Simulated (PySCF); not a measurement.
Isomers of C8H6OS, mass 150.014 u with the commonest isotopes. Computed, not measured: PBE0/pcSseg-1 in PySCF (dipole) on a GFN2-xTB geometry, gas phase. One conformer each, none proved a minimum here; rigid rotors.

Question: Order these by rotational constant B, largest first.
A. `[cH:1]1[cH:2][s:3][c:4](-[c:5]2[cH:6][cH:7][o:8][cH:9]2)[cH:10]1` with S3–C4–C5–C6 180°
B. `CC(=O)C#Cc1cccs1`
C. `[cH:1]1[cH:2][o:3][c:4](-[c:5]2[cH:6][cH:7][cH:8][s:9]2)[cH:10]1` with O3–C4–C5–C6 0°
D. `[SH:1][c:2]1[cH:3][o:4][c:5]2[cH:6][cH:7][cH:8][cH:9][c:10]12` with H–S1–C2–C3 180°

Answer: D (935.6 MHz), C (775.6 MHz), A (746.2 MHz), B (490.8 MHz).

Question: Order these by rotational constant A, largest first.
A. `[OH:1][c:2]1[cH:3][cH:4][c:5]2[cH:6][s:7][cH:8][c:9]2[cH:10]1` with H–O1–C2–C3 180°
B. `[SH:1][c:2]1[cH:3][o:4][c:5]2[cH:6][cH:7][cH:8][cH:9][c:10]12` with H–S1–C2–C3 180°
C. `[cH:1]1[cH:2][s:3][c:4](-[c:5]2[cH:6][cH:7][o:8][cH:9]2)[cH:10]1` with S3–C4–C5–C6 180°

Answer: C (3462 MHz), A (3331 MHz), B (2354 MHz).

Question: Order these by dipole moment, smallest first.
A. `CC(=O)C#Cc1cccs1`
B. `[cH:1]1[cH:2][o:3][c:4](-[c:5]2[cH:6][cH:7][cH:8][s:9]2)[cH:10]1` with O3–C4–C5–C6 0°
C. `[cH:1]1[cH:2][s:3][c:4](-[c:5]2[cH:6][cH:7][o:8][cH:9]2)[cH:10]1` with S3–C4–C5–C6 180°
D. `[SH:1][c:2]1[cH:3][o:4][c:5]2[cH:6][cH:7][cH:8][cH:9][c:10]12` with H–S1–C2–C3 180°

Answer: B (0.19 D), C (0.99 D), D (1.16 D), A (4.20 D).

```csv
SMILES,point group,Ia (u·Å²),Ib (u·Å²),Ic (u·Å²),κ,μa (D),μb (D),μc (D)
Sc1coc2ccccc12,Cs,214.72,540.18,754.90,-0.68,0.75,0.88,0.01
c1csc(-c2ccoc2)c1,Cs,145.99,677.30,823.28,-0.91,0.26,0.96,0.00
c1coc(-c2cccs2)c1,Cs,147.75,651.63,799.38,-0.90,0.18,0.01,0.00
Oc1ccc2cscc2c1,Cs,151.73,647.81,799.54,-0.89,0.06,0.88,0.00
CC(=O)C#Cc1cccs1,Cs,144.09,1029.66,1170.62,-0.96,3.73,1.93,0.00
```

Run times: 5 timed runs behind this (PBE0/pcSseg-1 NMR shielding; inputs of 16 atoms) took 31 to 45 s of wall time each (median 36 s), on one thread of Intel Xeon Platinum 8375C (where recorded). Some hosts were shared with other jobs.
